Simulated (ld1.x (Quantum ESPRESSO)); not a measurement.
## PBE PAW dataset for Ni, scalar-relativistic all-electron reference.

```json
{"Element": "Ni", "Generator": "ld1.x (Quantum ESPRESSO) 7.5", "Type": "PAW", "Functional": "PBE", "Relativity": "scalar-relativistic", "Frozen core": "[Ar]", "Valence charge": "10", "Reference configuration": "3d7 4s0 4p0 (charge +3)", "Partial waves": "4s (bound, empty): rcut 1.50, rcutus 2.10 bohr; 4s channel at -1.95 Ry: rcut 1.50, rcutus 2.10 bohr; 4p (bound, empty): rcut 2.45, rcutus 2.60 bohr; 4p channel at -1.15 Ry: rcut 2.45, rcutus 2.60 bohr; 3d (bound): rcut 1.35, rcutus 1.70 bohr; 3d channel at -1.8 Ry: rcut 1.35, rcutus 1.70 bohr; 4f channel at -0.15 Ry: rcut 2.35, rcutus 2.75 bohr", "Local potential": "all-electron potential smoothed inside 1.90 bohr (lloc = -1)", "Core correction": "a·sin(br)/r model core inside 1.30 bohr", "Augmentation charge": "BESSEL, radius 1.10 bohr"}
```

All-electron outer shells of the reference configuration (PBE, scalar-relativistic, ld1.x):

```tsv
shell	level (eV)	outermost node (bohr)	outermost maximum (bohr)
3p	-110.71	0.27	0.64
3d	-47.06	–	0.62
4s	-33.48	0.90	1.88
4p	-25.45	0.96	2.15
```

Calculated quality:

```
Cutoffs needed                            : 35 Ry and 60 Ry (the cutoffs (Ry, on a coarse ladder) from which the occupation-weighted sum of valence levels, in a spherical-Bessel basis at the reference potential, stays within 10 and 1 mRy of its value at 400 Ry)
Ghost test                                : no extra level below or beside the all-electron valence levels (s, p, d, f tested) (spherical-Bessel basis up to 400 Ry, 20 bohr box)
Configuration tests                       : test run stopped at test 1 of 7 (negative rho)
Lowest eigenvalue of the overlap operator : 0.13 (d channel)
```

Generation and tests took about 2.2 s on one core of a shared server CPU.
